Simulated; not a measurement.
Task: Coherent X-ray form factor from a spherical all-electron density. Method: Dirac Kohn-Sham, LB94 model potential, spin-unpolarised, spherical densities, finite nucleus; Fermi nuclear charge, rms radius of each element as measured or else 0.836 A^(1/3) + 0.57 fm; computed with a radial shooting solver on a logarithmic mesh with Libxc functionals.

sin(theta)/lambda (1/angstrom)  f0 (electrons)
0.05                                    71.721
0.1                                     70.898
0.15                                    69.573
0.2                                     67.807
0.25                                    65.682
0.3                                     63.285
0.4                                     58.034
0.5                                     52.687
0.6                                     47.674
0.8                                     39.293
1                                       32.898
1.25                                    26.749
1.5                                     22.100
2                                       16.436

The species is in the configuration that NIST lists as its ground one. Which atom or ion scatters so?

Result: The francium ion Fr15+, [Xe] 4f14 5d4. Extrapolating in s^2 from the first two rows gives f0(0) = 72.0, near the electron count 72; among species with that count, the fall with angle is slower the higher Z, and the table is that of Z = 87; from so few rows the species is fixed only to a neighbour or two.

The run behind this took 0.24 s on one thread (processor not recorded).
